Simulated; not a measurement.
Reactions of CH$_{3}$BF$_{2}$, SMILES `BC(F)F`.

Gas-phase electronic energies from the program, PBE0-D4/def2-TZVP geometries. CCSD(T)/CBS is the MP2 limit (def2-TZVPP, def2-QZVPP) plus CCSD(T) − MP2 in def2-TZVPP, frozen cores. This one scheme is used for every species. One conformer a species, not always the lowest.

Task: Order these by ΔE at CCSD(T)/CBS, lowest first. (Best estimate.)
A. `BC(F)F` + `O=CO` → `BC(F)OC=O` + H–F
B. `BC(F)F` + `N=CF` → `BN=CF` + difluoromethane
C. `BC(F)F` → `BF` + `[CH]F`
D. `BC(F)F` → `F[C]F` + BH₃

Result: B (-133.0 kJ/mol), A (-7.3 kJ/mol), C (+181.4 kJ/mol), D (+254.4 kJ/mol).

Largest T1 diagnostic: 0.018, for `[CH]F`.

Wall times of runs on species here: CCSD(T)/def2-QZVPP single point (8 runs), 0.75 s to 8 min each. They ran on 2 threads of various AMD EPYC and Arm Neoverse processors (where recorded), plus one NVIDIA H100 GPU for one of the runs. Some shared hosts and GPUs; development build.
